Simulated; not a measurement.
Reactions of FH4NSi (`N[SiH2]F`).

Computed with an electronic-structure code on PBE0-D4/def2-TZVP structures; ΔE is electronic, products minus reactants. CCSD(T)/CBS is the MP2 limit (def2-TZVPP, def2-QZVPP) plus CCSD(T) − MP2 in def2-TZVPP, frozen cores. This one scheme is used for every species. Double bonds are as drawn, so ΔE can hold a change between cis and trans. For Ge, Se outer-core shells are correlated without core-valence functions, which leaves a few kJ/mol of doubt a bond. Scalar relativity is left out up to krypton. One conformer a species, not always the lowest.

(1) Order these by ΔE at CCSD(T)/CBS, lowest first. (An estimate is asked.)
A. `N[SiH2]F` + `[SiH3]S` → `N[SiH2]S[SiH3]` + H–F
B. `N[SiH2]F` + `C[SiH2]N` → `C[SiH2]N[SiH2]F` + NH₃
C. `N[SiH2]F` + `N[SiH](O)F` → `N[SiH2]O[SiH](N)F` + H–F
D. `N[SiH2]F` + `C/C=C(\F)[SeH]` → `N[SiH](F)[SeH]` + `C/C=C\F`
E. `N[SiH2]F` + H₂S → `N[SiH2]S` + H–F
F. `N[SiH2]F` + `Cl[SiH2][S][GeH3]` → `N[SiH2][S][GeH3]` + `F[SiH2]Cl`
G. `N[SiH2]F` + `[SiH3]N[SiH2]Cl` → `F[SiH2][SiH2]Cl` + `NN[SiH3]`
H. `N[SiH2]F` + `CO[SiH2]S` → `CO[SiH2]S[SiH2]F` + NH₃

Largest T1 diagnostic: 0.012, for `CO[SiH2]S[SiH2]F`.

Results:

(1) D (-107.1 kJ/mol), B (-14.2 kJ/mol), H (-2.0 kJ/mol), F (+9.4 kJ/mol), C (+26.6 kJ/mol), A (+80.3 kJ/mol), E (+90.5 kJ/mol), G (+344.3 kJ/mol).

Wall-clock times of runs on species here: PBE0-D4/def2-TZVP vibrational analysis (15 runs), 1.2 s to 6.4 min each. They ran on 2 to 4 threads of AMD EPYC 7R13 or Arm Neoverse V1 (where recorded), plus one NVIDIA H100 GPU for one of the runs. Some shared hosts and GPUs; development build.
